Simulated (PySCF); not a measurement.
A GIAO shielding run with PySCF 2.14 (density fitting, non-relativistic, gas phase) on pivaloyl fluoride (SMILES CC(C)(C)C(=O)F):

```
$ OMP_NUM_THREADS=1 python probes_run.py task.json out

{"job": {"kind": "nmr", "xc": "KT2", "basis": "pcSseg-1", "pop": false}, "charge": 0, "multiplicity": 1}
C      0.177744     1.348258    -0.701778
C     -0.059024     0.035883     0.038004
C     -0.380268    -1.094827    -0.948638
C      1.165304    -0.340945     0.884041
C     -1.239403     0.209965     0.968591
O     -1.900184     1.174313     1.152176
F     -1.505105    -0.925151     1.642351
H      0.371795     2.171302     0.000650
H      1.045456     1.248886    -1.370799
H     -0.697196     1.626927    -1.306538
H      0.470421    -1.237029    -1.632253
H     -1.266344    -0.855694    -1.556468
H     -0.564833    -2.043232    -0.424937
H      1.408501     0.449913     1.609969
H      0.997732    -1.277391     1.434428
H      2.037121    -0.477616     0.226519
```

Hardware: 1 thread of an Intel Xeon Platinum 8175M, shared host.

(1) How large is the calculation?

(2) How long does it take, and how much memory does it need?

(3) And these other runs on the same molecule and hardware: GIAO shielding at B3LYP/pcSseg-1; GIAO shielding at BP86/pcSseg-1; GIAO shielding at CAM-B3LYP/pcSseg-1; GIAO shielding at KT3/pcSseg-1; GIAO shielding at LDA/pcSseg-1?

Results:

(1) 56 electrons, 164 basis functions and 847 auxiliary functions.

(2) 56 s of wall time, with 16 SCF cycles; peak memory 0.93 GiB. Times on a shared host scatter by some tens of per cent.

(3) B3LYP/pcSseg-1: 164 functions, 27 s; BP86/pcSseg-1: 164 functions, 54 s; CAM-B3LYP/pcSseg-1: 164 functions, 37 s; KT3/pcSseg-1: 164 functions, 55 s; LDA/pcSseg-1: 164 functions, 46 s.
